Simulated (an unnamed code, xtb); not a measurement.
Relative energy of two structures of CH2AlGeO

Structure I: `[OH][Al]1[CH]=[Ge]1`, a doublet. Structure II: a doublet given by its coordinates. Both are isolated molecules in the gas phase, relaxed with r2SCAN-D4/def2-SVP; the shapes shown needn't be the lowest conformers.

I (Å):

```yaml
atoms:
  - { symbol: C, position_ang: [2.2926, -0.6200, 1.8983] }
  - { symbol: Al, position_ang: [0.6904, -0.2248, 2.7983] }
  - { symbol: Ge, position_ang: [2.0727, -2.2496, 2.7522] }
  - { symbol: O, position_ang: [-0.5256, 0.9071, 3.1207] }
  - { symbol: H, position_ang: [-1.3073, 0.8372, 3.6739] }
  - { symbol: H, position_ang: [3.0049, -0.1385, 1.2137] }
```

II (Å):

```yaml
atoms:
  - { symbol: C, position_ang: [0.5628, 0.7005, 2.9774] }
  - { symbol: Al, position_ang: [1.8548, -0.7318, 2.8770] }
  - { symbol: Ge, position_ang: [-0.1284, 0.0553, 1.2069] }
  - { symbol: O, position_ang: [1.1838, -1.2244, 1.3336] }
  - { symbol: H, position_ang: [0.2199, 1.5391, 3.5975] }
  - { symbol: H, position_ang: [3.0666, -1.4163, 3.6307] }
```

Close contacts (Å): C1–Al2 1.93, C1–Ge3 2.01, Al2–Ge3 2.71, Al2–O4 1.75, Ge3–O4 1.84, C1–H5 1.10, Al2–H6 1.58.

Runs give these differences E(II) − E(I): GFN2-xTB −46.78 kJ/mol; HF/STO-3G −268.88 kJ/mol (at GFN2-xTB geometries); r2SCAN-D4/def2-SVP//GFN2-xTB −6.44 kJ/mol.

Task: Estimate E(II) − E(I) at the level CCSD(T)/def2-SVP.

Result: Too close to call at this level: CCSD(T)/def2-SVP gives E(II) − E(I) = −1.86 kJ/mol.

The same difference at several levels:

```
                       level            geometry  E(II) − E(I) (kJ/mol)  departure from the last row (kJ/mol)  job, with rough time for the two
                    GFN2-xTB            GFN2-xTB                  −46.78                                −44.92                      optimisation
                   HF/STO-3G            GFN2-xTB                 −268.88                               −267.02               single point, 1.1 s
r2SCAN-D4/def2-SVP//GFN2-xTB            GFN2-xTB                   −6.44                                 −4.58               single point, 3.4 s
          r2SCAN-D4/def2-SVP  r2SCAN-D4/def2-SVP                   −3.55                                 −1.69                optimisation, 70 s
                 HF/def2-SVP  r2SCAN-D4/def2-SVP                  −50.43                                −48.58           part of the CCSD(T) run
                MP2/def2-SVP  r2SCAN-D4/def2-SVP                   −0.68                                 +1.18           part of the CCSD(T) run
            CCSD(T)/def2-SVP  r2SCAN-D4/def2-SVP                   −1.86                                                      single point, 27 s
```

The largest departure from CCSD(T)/def2-SVP is that of HF/STO-3G, 267.02 kJ/mol.

With harmonic frequencies from r2SCAN-D4/def2-SVP (ideal gas, rigid rotor, one conformer each, 298.15 K, 1 atm): the zero-point term adds −8.36 kJ/mol; ΔH is −12.35 and ΔG −7.17 kJ/mol.

Open shells are spin-unrestricted, with notable spin contamination under HF/STO-3G, HF/def2-SVP, MP2/def2-SVP, CCSD(T)/def2-SVP. The correlated steps freeze 16 core orbitals; the filled d shell of Ge is correlated, in a basis made for valence electrons. Codes used: unnamed code, xtb 6.7.1; the last row on 2 threads of Intel(R) Xeon(R) 6975P-C (Granite Rapids) on a shared host.
